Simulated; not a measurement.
CH9NSi2, SMILES `C[SiH2][SiH2]N`. Total charge 0; spin multiplicity 1.

```xyz
13

C    -1.661    1.142    1.125
Si   -0.409   -0.242    0.919
Si    0.878    0.049   -1.016
N     1.844   -1.358   -1.268
H    -1.158    2.107    1.223
H    -2.272    0.986    2.017
H    -2.326    1.194    0.261
H     0.480   -0.316    2.114
H    -1.117   -1.554    0.822
H    -0.047    0.403   -2.142
H     1.805    1.208   -0.877
H     2.568   -1.351   -1.969
H     1.415   -2.268   -1.209
```

Problem. List the harmonic frequencies (cm⁻¹, unscaled) at PBE0-D4/def2-TZVP. (Estimate.)

Solution. The program gave: 48, 104, 152, 176, 230, 354, 389, 430, 507, 640, 664, 695, 711, 792, 844, 873, 886, 928, 946, 967, 1275, 1452, 1453, 1584, 2136, 2182, 2197, 2204, 3053, 3138, 3140, 3597, 3690.

Problem. Is this a minimum?

Solution. Yes, all 33 modes are real.

Problem. Give the ideal-gas thermochemistry at 298.15 K and 1 bar (rigid rotor, harmonic oscillator; point group C1, symmetry number 1).

Solution. Zero-point energy 253.8 kJ/mol; H(298) − E = 278.0 kJ/mol; entropy 365.6 J/(mol·K), of which translation 165.1, rotation 111.4, vibration 89.0; G(298) − E = 169.0 kJ/mol. Modes under 100 cm⁻¹ are hindered rotations or soft bends, so the harmonic entropy is rough.

Problem. And at 400, 500, 600, 800 and 1000 K?

Solution. 
| T (K) | H − E (kJ/mol) | S (J/mol/K) | G − E (kJ/mol) |
| --- | --- | --- | --- |
| 400 | 292.4 | 407.1 | 129.6 |
| 500 | 308.9 | 443.9 | 87.0 |
| 600 | 327.3 | 477.3 | 40.9 |
| 800 | 368.3 | 536.0 | -60.6 |
| 1000 | 413.6 | 586.6 | -173.0 |

Wall-clock times of runs on this molecule (13 atoms): PBE0-D4/def2-TZVP relaxation, 27 s; PBE0-D4/def2-TZVP vibrational analysis, 2.1 min. They ran on 4 threads of Arm Neoverse V2. The hosts were shared, so the times are rough. The program was a development build.
